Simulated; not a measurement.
B3+, 2 electrons, occupied as [He].

All-electron calculation, non-relativistic Kohn-Sham, PBE, spin-polarised, spherical densities, point nucleus. Program: a radial shooting solver on a logarithmic mesh with Libxc functionals.

Energy parts (eV):
| part | energy |
|---|---|
| total | -598.160 |
| kinetic | 596.933 |
| electron-nucleus | -1273.804 |
| Hartree | 157.271 |
| exchange-correlation | -78.560 |

Orbitals (lengths in bohr, moments of r in powers of bohr):
orbital	occ.	eigenvalue (eV)	<r>
1s	2	-231.3162	0.3266

The highest occupied level is 1s at -231.32 eV. For comparison, the ionisation energy in NIST's Atomic Spectra Database is 259.37 eV (theoretical). In exact Kohn-Sham theory the highest level is minus the ionisation energy, but local and semilocal functionals leave it too shallow, through self-interaction and a potential that decays too fast; potentials with the right tail come closer. Virial ratio -V/T = 2.00206.

Time and hardware: the run behind this took 0.03 s (wall time) on one thread (processor not recorded).
